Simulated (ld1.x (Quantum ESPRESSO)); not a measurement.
## Pseudopotential generation for osmium (Os): RRKJ, PW91, scalar-relativistic.

* Element: osmium (Os)
* Generator: ld1.x (Quantum ESPRESSO) 7.5
* Type: norm-conserving RRKJ (Kleinman–Bylander form)
* Functional: PW91
* Relativity: scalar-relativistic
* Frozen core: [Kr] 4d10 4f14
* Valence charge: 16
* Reference configuration: 5s2 5p6 5d6 6s1 6p0 (charge +1)
* Partial waves: 5s (bound): rc 1.80 bohr; 5d (bound): rc 1.85 bohr; 5p (bound): rc 1.35 bohr
* Local potential: the p channel
* Core correction: a·sin(br)/r model core, default radius (core density twice the valence density)

Occupied shells without a wave of their own: 6s. They enter only through the test configuration that unscreens the potential, and ld1.x also counts them in the model core charge.

Q: Does the generator finish with these settings?

A: Yes, a potential is produced.

Q: Estimate the cutoffs (Ry, on a coarse ladder) from which the occupation-weighted sum of valence levels, in a spherical-Bessel basis at the reference potential, stays within 10 and 1 mRy of its value at 400 Ry.

A: 100 Ry and 140 Ry.

Q: What does a ghost test show?

A: No extra level below or beside the all-electron valence levels (s, d, p, f tested).

Q: Which valence shell sets the plane-wave cutoff?

A: 5p: its level needs 110 Ry to come within 1 mRy, against 70 Ry for 6s.

Q: Tests: 5s2 5p6 5d6 6s2 6p0; 5s2 5p6 5d6 6s0 6p0; 5s2 5p6 5d5 6s0 6p0; 5s2 5p6 5d7 6s0 6p0; 5s2 5p5 5d6 6s2 6p0; 5s2 5p6 5d4 6s0 6p0; 5s2 5p6 5d6 6s1.5 6p0. Which has the largest error in its energy relative to the reference configuration, and how large is it?

A: 5s2 5p6 5d4 6s0 6p0, with -4244 meV (all-electron minus pseudo) on +87.48 eV.

ld1.x takes every shell without a wave as core, so the model core holds the 6s electrons as well and exchange and correlation see them twice. This cancels in the reference configuration, but the file is broken for other ones, and its errors say nothing about a proper core correction.

Cost: the calculation behind this took 2.4 s on one thread (processor not recorded).
